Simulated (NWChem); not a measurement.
```json
[
 {"": "A", "SMILES": "[Cd]([SeH])[OH]", "formula": "CdH2SeO", "geometry optimised at": "PBE0/def2-SVP"},
 {"": "B", "SMILES": "[NH2][In]([OH])[F]", "formula": "InNH3OF", "geometry optimised at": "PBE0/def2-SVP"},
 {"": "C", "SMILES": "[OH][Bi]([Cl])[Cl]", "formula": "BiHOCl2", "geometry optimised at": "PBE0/def2-SVP"},
 {"": "D", "SMILES": "C=C=CCN", "formula": "C4H7N", "geometry optimised at": "PBE-D3(BJ)/def2-SVP"}
]
```

Task: Rank by dipole moment, lowest first, as NWChem gives it at B3LYP/def2-SVP; def2 core potentials past Kr. Flexible species stand in one conformer each, which need not be the lowest.

Result: D (0.95 D), A (1.43 D), B (2.14 D), C (2.65 D)
